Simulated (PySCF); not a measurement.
PySCF was given this input:
```python
from pyscf import gto, scf, dft

mol = gto.M(
    atom='''
Br    0.000000    0.000000    0.000000
''',
    basis='cc-pvdz',
    charge=1,
    spin=2,
    verbose=5,
)

mf = dft.UKS(mol)
mf.xc = 'tpss'
mf = mf.density_fit(auxbasis='def2-universal-jkfit')
mf.kernel()
mf.analyze()
```

Estimate the number of basis functions that DF-TPSS/cc-pVDZ in PySCF returns for this input.

27

Give the HOMO energy at the level DF-TPSS/cc-pVDZ.

-16.65 eV

These values belong to the state on which the SCF converged, which isn't shown to be the lowest.
